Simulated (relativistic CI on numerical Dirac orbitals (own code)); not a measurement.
# Slater and spin-orbit integrals, Sg XIII

These numbers are calculated, not measured: Dirac-Coulomb-Breit CI, KLI orbitals optimised for each configuration, model QED, unscaled Slater integrals (own radial code, finite nucleus).

Slater integrals F^k, G^k are unscaled and averaged over j, outside the closed core [Xe] 4f14 5d10; ζ comes from projecting the Hamiltonian with its Breit term on Σ l·s of the shell.

- 5f8.6s2.6p6: F^2(5f,5f) = 132820, F^4(5f,5f) = 89176, F^6(5f,5f) = 66510, ζ(5f) = 9945.3 cm⁻¹; <r>(5f) = 0.7673, <r^2>(5f) = 0.6766 (bohr units).
- 5f9.6s2.6p5: F^2(5f,5f) = 131690, F^4(5f,5f) = 88339, F^6(5f,5f) = 65848, ζ(5f) = 9614.8, F^2(5f,6p) = 83989, G^2(5f,6p) = 42126, G^4(5f,6p) = 33958, ζ(6p) = 197840 cm⁻¹; <r>(5f) = 0.7736, <r^2>(5f) = 0.6883, <r>(6p) = 1.161, <r^2>(6p) = 1.502 (bohr units).
- 5f10.6s.6p5: F^2(5f,5f) = 130910, F^4(5f,5f) = 87767, F^6(5f,5f) = 65398, ζ(5f) = 9469.1, G^3(5f,6s) = 57036, F^2(5f,6p) = 83626, G^2(5f,6p) = 42255, G^4(5f,6p) = 33985, G^1(6s,6p) = 111240, ζ(6p) = 193000 cm⁻¹; <r>(5f) = 0.778, <r^2>(5f) = 0.6965, <r>(6s) = 1.006, <r^2>(6s) = 1.123, <r>(6p) = 1.167, <r^2>(6p) = 1.516 (bohr units).

Averages of the first 3 configurations, taken without configuration mixing, which lowers the lowest level and can move excited configurations by several eV; other configurations of the list can lie among them:

| Configuration | Parity | States | Average energy above the lowest level (eV) |
| --- | --- | --- | --- |
| 5f8.6s2.6p6 | even | 3003 | 39.6 |
| 5f9.6s2.6p5 | even | 12012 | 28.7 |
| 5f10.6s.6p5 | odd | 12012 | 81.7 |

Run time: the calculation behind this took 2.6 s of wall time on one thread (processor not recorded).
